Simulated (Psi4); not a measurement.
C$_{2}$H$_{4}$NO, charge -1, singlet, geometry from GFN2-xTB (a state made from the parent by changing its charge) (a gas-phase anion, which may not be bound at this level); B3LYP/6-31G (Psi4).

Psi4 was given this input:
```
memory 2 GB

molecule {
-1 1
  C    -1.44487936   -0.18709527   -0.02399125
  N    -0.22781840   -0.42226441   -0.76011972
  C     0.86541682    0.00123629   -0.19983620
  O     1.08476800    0.58714188    0.87877239
  H    -2.13293405    0.43677800   -0.61660762
  H    -1.95868284   -1.14153000    0.17227513
  H    -1.26945368    0.31497233    0.93996707
  H     1.75443052   -0.23635047   -0.86201101
}

set basis 6-31g

energy('b3lyp')
print_variables()
```

**Question.** What does Psi4 print? Leave out banner, timings and long lists.

**Answer.** 
```
   => Loading Basis Set <=

    Name: 6-31G
    Role: ORBITAL
    Keyword: BASIS

         ---------------------------------------------------------
                                   SCF
               by Justin Turney, Rob Parrish, Andy Simmonett
                          and Daniel G. A. Smith
                              RKS Reference
         ---------------------------------------------------------

  ==> Geometry <==

    Molecular point group: c1
    Full point group: C1

    Geometry (in Angstrom), charge = -1, multiplicity = 1:

       Center              X                  Y                   Z               Mass
    ------------   -----------------  -----------------  -----------------  -----------------
         C           -1.506437947041    -0.197726919676    -0.030138213490    12.000000000000
         N           -0.289376987041    -0.432896059676    -0.766266683490    14.003074004430
         C            0.803858232959    -0.009395359676    -0.205983163490    12.000000000000
         O            1.023209412959     0.576510230324     0.872625426510    15.994914619570
         H           -2.194492637041     0.426146350324    -0.622754583490     1.007825032230
         H           -2.020241427041    -1.152161649676     0.166128166510     1.007825032230
         H           -1.331012267041     0.304340680324     0.933820106510     1.007825032230
         H            1.692871932959    -0.246982119676    -0.868157973490     1.007825032230

  Running in c1 symmetry.

  Rotational constants: A =      0.71246  B =      0.21742  C =      0.17197 [cm^-1]
  Rotational constants: A =  21359.12652  B =   6518.16326  C =   5155.52587 [MHz]
  Nuclear repulsion =  113.361442780831979

  Charge       = -1
  Multiplicity = 1
  Electrons    = 32
  Nalpha       = 16
  Nbeta        = 16

  ==> Algorithm <==

  SCF Algorithm Type is DF.
  DIIS enabled.
  MOM disabled.
  Fractional occupation disabled.
  Guess Type is SAD.
  Energy threshold   = 1.00e-06
  Density threshold  = 1.00e-06
  Integral threshold = 1.00e-12

  ==> Primary Basis <==

  Basis Set: 6-31G
    Blend: 6-31G
    Number of shells: 28
    Number of basis functions: 44
    Number of Cartesian functions: 44
    Spherical Harmonics?: false
    Max angular momentum: 1

  ==> DFT Potential <==

   => LibXC <=

    Version 7.1.2
    S. Lehtola, C. Steigemann, M. J. T. Oliveira, and M. A. L. Marques,  SoftwareX 7, 1–5 (2018) (10.1016/j.softx.2017.11.002)

   => Composite Functional: B3LYP <=

    B3LYP Hyb-GGA Exchange-Correlation Functional

    P. J. Stephens, F. J. Devlin, C. F. Chabalowski, and M. J. Frisch,  J. Phys. Chem. 98, 11623 (1994) (10.1021/j100096a001)

    Deriv               =              1
    GGA                 =           TRUE
    Meta                =          FALSE

    Exchange Hybrid     =           TRUE
    MP2 Hybrid          =          FALSE

   => Exchange Functionals <=

    0.0800   Slater exchange
    0.7200         Becke 88

   => Exact (HF) Exchange <=

    0.2000               HF

   => Correlation Functionals <=

    0.1900   Vosko, Wilk & Nusair (VWN5_RPA)
    0.8100   Lee, Yang & Parr

   => LibXC Density Thresholds  <==

    XC_HYB_GGA_XC_B3LYP:  1.00E-15

   => Molecular Quadrature <=

    Radial Scheme          =       TREUTLER
    Pruning Scheme         =           NONE
    Nuclear Scheme         =       TREUTLER

    Blocking Scheme        =         OCTREE
    BS radius alpha        =              1
    Pruning alpha          =              1
    Radial Points          =             75
    Spherical Points       =            302
    Total Points           =         171197
    Total Blocks           =           1320
    Max Points             =            256
    Max Functions          =             44
    Weights Tolerance      =       1.00E-15

   => Loading Basis Set <=

    Name: (6-31G AUX)
    Role: JKFIT
    Keyword: DF_BASIS_SCF

  ==> Integral Setup <==

  SCF_SUBTYPE=INCORE selected. In-core MEM_DF algorithm will be used.
  Using in-core AOs.

  ==> MemDFJK: Density-Fitted J/K Matrices <==

    J tasked:                   Yes
    K tasked:                   Yes
    wK tasked:                   No
    Algorithm:                 Core
    Schwarz Cutoff:           1E-12
    Mask sparsity (%):       0.3099
    Fitting Condition:        1E-10

   => Auxiliary Basis Set <=

  Basis Set: (6-31G AUX)
    Blend: CC-PVDZ-JKFIT
    Number of shells: 132
    Number of basis functions: 424
    Number of Cartesian functions: 424
    Spherical Harmonics?: false
    Max angular momentum: 3

  Minimum eigenvalue in the overlap matrix is 9.9149219338E-03.
  Reciprocal condition number of the overlap matrix is 2.1087669552E-03.
    Using symmetric orthogonalization.

  ==> Pre-Iterations <==

  SCF Guess: Superposition of Atomic Densities via on-the-fly atomic UHF (no occupation information).

   -------------------------
    Irrep   Nso     Nmo
   -------------------------
     A         44      44
   -------------------------
    Total      44      44
   -------------------------

  ==> Iterations <==

                           Total Energy        Delta E     RMS |[F,P]|

   @DF-RKS iter SAD:  -207.97260547529859   -2.07973e+02   0.00000e+00
   @DF-RKS iter   1:  -208.14742516689486   -1.74820e-01   2.00290e-02 ADIIS/DIIS
   @DF-RKS iter   2:  -207.87381338716634    2.73612e-01   2.69331e-02 ADIIS/DIIS
   @DF-RKS iter   3:  -208.51219470426193   -6.38381e-01   2.97068e-03 ADIIS/DIIS
   @DF-RKS iter   4:  -208.51840158470011   -6.20688e-03   1.66559e-03 ADIIS/DIIS
   @DF-RKS iter   5:  -208.51988894809466   -1.48736e-03   9.91893e-04 ADIIS/DIIS
   @DF-RKS iter   6:  -208.52075386021082   -8.64912e-04   5.95778e-05 DIIS
   @DF-RKS iter   7:  -208.52075730087566   -3.44066e-06   2.18011e-05 DIIS
   @DF-RKS iter   8:  -208.52075777446643   -4.73591e-07   4.39981e-06 DIIS
   @DF-RKS iter   9:  -208.52075779362534   -1.91589e-08   2.74100e-07 DIIS
  Energy and wave function converged.

  ==> Post-Iterations <==

   Electrons on quadrature grid:
      Ntotal   =   31.9999954900 ; deviation = -4.510e-06

    Orbital Energies [Eh]
    ---------------------

    Doubly Occupied:

[...]
      16A      0.022782

    Virtual:

[...]
      44A      2.022325

    Final Occupation by Irrep:
              A
    DOCC [    16 ]
    NA   [    16 ]
    NB   [    16 ]

  @DF-RKS Final Energy:  -208.52075779362534

   => Energetics <=

    Nuclear Repulsion Energy =            113.3614427808319789
    One-Electron Energy =                -515.2679385082107046
    Two-Electron Energy =                 216.1574381516470282
    DFT Exchange-Correlation Energy =     -22.7717002178936205
    Empirical Dispersion Energy =           0.0000000000000000
    VV10 Nonlocal Energy =                  0.0000000000000000
    Total Energy =                       -208.5207577936253358

Computation Completed

Properties will be evaluated at   0.000000,   0.000000,   0.000000 [a0]

Properties computed using the SCF density matrix

 Multipole Moments:

 ------------------------------------------------------------------------------------
     Multipole            Electronic (a.u.)      Nuclear  (a.u.)        Total (a.u.)
 ------------------------------------------------------------------------------------

 L = 1.  Multiply by 2.5417464519 to convert [e a0] to [Debye]
 Dipole X            :          2.9252194           -3.6061951           -0.6809757
 Dipole Y            :          0.5529047           -0.6228178           -0.0699132
 Dipole Z            :          0.3835644           -0.3600985            0.0234659
 Magnitude           :                                                    0.6849572

 ------------------------------------------------------------------------------------

  Variable Map:
  ----------------------------------------------------------------------------
[...]
  Array Variable Map:
  ----------------------------------------------------------------------------
[...]
[...]
```
